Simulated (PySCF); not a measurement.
The PySCF input:
```python
from pyscf import gto, scf, dft

mol = gto.M(
    atom='''
C     0.00364820   -0.63105052   -0.06033118
C     0.03959057    0.81386974    0.04362419
H     0.93956354   -1.07144253   -0.03234355
H    -0.47724149   -1.04811005    0.85395268
H    -0.55043937   -1.09307618   -0.88485185
H     0.14565498    1.27264040    0.94206659
H     0.11867922    1.34178100   -0.86524973
''',
    basis='def2-svp',
    spin=1,
    verbose=4,
)

mf = dft.UKS(mol)
mf.xc = 'pbe'
mf.kernel()
g = mf.nuc_grad_method()
grad = g.kernel()
```

What is the computed <S^2> (PBE/def2-SVP, gradient (PySCF))?

0.753

Predict the total energy from PBE/def2-SVP, gradient.

-78.9602 Eh

What number of basis functions does PBE/def2-SVP, gradient give?

53

What is the computed dipole moment (PBE/def2-SVP, gradient)?

0.38 D

Predict the HOMO energy from PBE/def2-SVP, gradient.

-4.40 eV

Predict the nuclear repulsion energy from PBE/def2-SVP, gradient.

37.9380 Eh

These values belong to the state on which the SCF converged, which isn't shown to be the lowest.
